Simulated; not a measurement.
Ne3+, configuration [He] 2p3 3p2 (not the ground configuration).

All-electron calculation, scalar-relativistic Kohn-Sham, RPBE, spin-polarised, spherical densities, finite nucleus; open shells are filled with parallel spins first; Fermi nuclear charge, rms radius 3.0055 fm. Program: a radial shooting solver on a logarithmic mesh with Libxc functionals.

Energy parts (Ry):
total: -236.26407
kinetic: 236.55411
electron-nucleus: -525.10408
Hartree: 71.77058
exchange-correlation: -19.48468

Orbitals (lengths in bohr, moments of r in powers of bohr):
orbital  occ.  eigenvalue (Ry)   <1/r>    <r^2>
1s up       1        -70.33896   9.640  0.03354
1s down     1        -70.00277   9.678  0.03315
2p up       3         -8.25605   1.886   0.5665
3p up       2         -2.40440  0.6402    5.172

The highest occupied level is 3p up at -32.713 eV. Spin moment in Bohr magnetons: 5.

The calculation behind this took 0.08 s of wall time on one thread (processor not recorded).
